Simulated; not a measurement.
The gradient vanishes at this geometry of C4H7F (drawn as C/C=C(/C)F).

```xyz
12

C      1.8622     0.0768     0.6397
C      0.4727    -0.3906     0.3448
C     -0.4652     0.3031    -0.3037
C     -1.8692    -0.1095    -0.6274
F     -0.1724     1.5642    -0.7596
H      2.0345     1.0894     0.2552
H      2.0577     0.0834     1.7241
H      2.6110    -0.5937     0.1882
H      0.1797    -1.3878     0.6832
H     -2.4462    -0.3222     0.2838
H     -1.8885    -1.0101    -1.2573
H     -2.3763     0.6970    -1.1708
```
Charge 0, spin multiplicity 1.

Question: Minimum or saddle, according to PBE-D3(BJ)/def2-TZVP, restricted as run?

Answer: First-order saddle, 207i cm⁻¹. Modes (cm⁻¹): 207i, 129, 215, 232, 399, 530, 566, 792, 794, 921, 1007, 1008 (the lowest ones). The lowest imaginary mode moves mainly H11, H10, H12. Stepping along it and relaxing lowers the energy by 2.38 kcal/mol: the bonds are kept (another conformation: the methyl group on the fluorinated carbon turns, so that one of its C–H bonds eclipses C=C, whereas at the saddle one eclipses C–F), and the point group is then Cs (minimum). The finite-difference Hessian keeps the D3 coordination weights fixed.
